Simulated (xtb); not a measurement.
The xtb input:
```
$ xtb mol.xyz --gfn 2 --uhf 1 --opt vtight --json

# file mol.xyz
3

Sb     0.82698128     0.38509728     0.31243223
F     -0.58827264     0.86726217    -1.09470105
F     -0.26893904    -1.24241638     0.74144249
```

Task: What does this run give for the dipole moment, total energy at the end of the optimisation?

Result: 
```
Property                                            Result
-------------------------------------------  -------------
dipole moment                                       4.92 D
total energy at the end of the optimisation  -23.512820 Ry
```
